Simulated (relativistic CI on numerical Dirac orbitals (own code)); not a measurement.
# Db XIX: computed level list

Method of calculation: Dirac-Coulomb-Breit CI, separate exchange-only KLI orbitals for each configuration, model QED (radiative potential, 1s self-energy scaled to tabulated hydrogen-like ionisation energies), unscaled Slater integrals (own radial code, finite nucleus).

CI space (outside the closed core [Kr] 4d10 4f14 5p6 5d10): 5s2 5f7 6s2, 5s2 5f9, 5s2 5f8 6s, 5s2 5f6 6s2 7s, 5s2 5f5 6s2 7s2, 5s2 5f7 7s2, 5f9 6s2. The list is cut by size and lacks configurations that can hold low levels.

The lowest level is 5s2 5f7 6s2 8S°_7/2, with 53 % of that term; Hund's rules for 5s2 5f7 6s2 give 8S° with J = 7/2, in agreement.

```csv
No.,Configuration,Term,J,E (cm⁻¹),%,Next component (%),Landé g,Lifetime (s)
1,5s2 5f7 6s2,8S°,7/2,0.0,53,29 6P°,1.801,
2,5s2 5f7 6s2,8S°,7/2,27773.5,17,15 4H°,1.173,2.02e-03
3,5s2 5f7 6s2,6P°,5/2,42987.7,28,26 6D°,1.486,8.99e-04
4,5s2 5f7 6s2,6I°,9/2,46170.0,25,23 4H°,1.094,3.33e-03
5,5s2 5f7 6s2,6I°,7/2,46714.4,26,22 4H°,1.055,1.58e-03
6,5s2 5f7 6s2,6P°,3/2,51411.9,44,24 6D°,1.994,3.99e-02
7,5s2 5f7 6s2,6I°,17/2,51706.9,40,32 4K°,1.176,
8,5s2 5f7 6s2,6I°,11/2,54610.9,42,20 4H°,1.084,4.21e-02
9,5s2 5f7 6s2,6I°,13/2,57507.1,44,16 4H°,1.127,8.92e-01
10,5s2 5f7 6s2,6I°,9/2,59355.5,24,21 6D°,1.198,3.94e-03
11,5s2 5f7 6s2,6I°,15/2,60045.2,56,21 4K°,1.183,5.43e-02
12,5s2 5f7 6s2,4D°,7/2,62942.0,25,14 2F°,1.333,1.30e-03
13,5s2 5f7 6s2,4G°,5/2,66904.7,21,18 6D°,1.034,1.35e-03
14,5s2 5f7 6s2,6G°,11/2,70452.5,30,16 6F°,1.243,1.54e-02
15,5s2 5f7 6s2,4F°,9/2,72095.8,20,19 6D°,1.229,3.04e-03
16,5s2 5f7 6s2,6I°,7/2,72184.6,24,19 6D°,1.068,9.70e-04
17,5s2 5f7 6s2,6P°,5/2,74216.9,35,20 4D°,1.468,8.43e-04
18,5s2 5f7 6s2,6I°,17/2,74905.0,29,27 4N°,1.033,2.51e-03
19,5s2 5f7 6s2,6G°,3/2,75044.8,26,26 4D°,0.746,4.32e-03
20,5s2 5f7 6s2,6D°,1/2,75910.7,82,9 4P°,2.957,1.86e-03
21,5s2 5f7 6s2,6H°,13/2,76985.5,22,17 4H°,1.135,7.49e-03
22,5s2 5f7 6s2,6D°,3/2,77292.7,33,25 6P°,1.661,1.25e-03
23,5s2 5f7 6s2,4G°,11/2,77824.7,22,22 6I°,1.123,2.55e-03
24,5s2 5f7 6s2,6G°,13/2,80341.0,26,25 6I°,1.188,4.86e-03
25,5s2 5f7 6s2,4F°,7/2,81311.5,23,21 4G°,1.071,3.05e-03
26,5s2 5f7 6s2,4D°,1/2,83419.2,50,40 6F°,-0.196,4.76e-03
27,5s2 5f7 6s2,4G°,9/2,85332.4,21,15 6I°,1.152,1.62e-03
28,5s2 5f7 6s2,4I°,15/2,86354.4,24,20 6I°,1.130,3.38e-03
29,5s2 5f7 6s2,4N°,19/2,87496.2,41,25 4L°,1.043,4.79e-03
30,5s2 5f7 6s2,6G°,7/2,88330.7,31,12 4D°,1.158,7.70e-04
```

Energies count from the lowest computed level; ° marks odd parity; lifetimes are radiative, by E1, M1, E2, M2 decay to levels of this space only; some are left blank where a channel outside the calculation adds to the decay or the decay crosses a small, uncertain gap.

The mean weight of the leading LS term, summed over parents, in these 30 levels is 33 %, and that of the leading jj configuration (from the same eigenvectors) 58 %, so jj coupling describes them better and the LS labels are nominal.

At this charge energies of transitions that change n are usually good to better than 1 %, and those within a shell (Δn = 0) to a few per cent. Terms inside the open d or f shell come out 10 to 20 % too wide with unscaled integrals.

LS names give the leading component of a level, which can be under half, so a name can repeat, a term be missing and a line seem to break the LS rules.

Cost: the calculation behind this took 2.9 s of wall time on one thread (processor not recorded).
